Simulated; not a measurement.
Initial-state core-level shifts of neutral bohrium when its valence configuration changes from [Rn] 5f14 6d5 7s2. All-electron calculation, Dirac Kohn-Sham, PBE, spin-unpolarised, spherical densities, finite nucleus; open shells fill j = l - 1/2 first; Fermi nuclear charge, rms radius 5.97 fm (estimated from 0.836 A^(1/3) + 0.57 fm). Program: a radial shooting solver on a logarithmic mesh with Libxc functionals. Shifts are changes of the shell-averaged eigenvalues in eV (positive: less bound); the change of the density at the nucleus, which sets a Mossbauer isomer shift, is in e/bohr^3, on a base of 2.244e+07.

| valence | 3s | 4f | 5s | 6s | density at nucleus |
|---|---|---|---|---|---|
| 5f13 6d6 7s2 | -8.019 | -7.919 | -7.513 | -4.151 | +620 |
| 5f14 6d5 7s1 7p1 | -1.216 | -1.220 | -1.220 | -1.213 | -683 |
| 5f13.5 6d5.5 7s2 | -3.981 | -3.935 | -3.741 | -2.089 | +308 |
| 5f13.5 6d4.5 7s2 7p1 | -6.503 | -6.455 | -6.259 | -4.618 | +559 |
| 5f14 6d3 7s2 7p2 | -5.451 | -5.438 | -5.431 | -5.429 | +563 |
| 5f14 6d6 7s1 | +0.988 | +0.986 | +0.987 | +1.022 | -838 |
| 5f14 6d4 7s2 7p1 | -2.432 | -2.431 | -2.430 | -2.451 | +239 |
| 5f12.5 6d5.5 7s2 7p1 | -14.807 | -14.639 | -13.994 | -8.863 | +1206 |
| 5f13 6d4 7s2 7p2 | -13.322 | -13.211 | -12.791 | -9.417 | +1182 |

Cost: 10 timed runs behind this needed 0.19 to 0.27 s of wall time each (median 0.26 s), on one thread (processor not recorded).
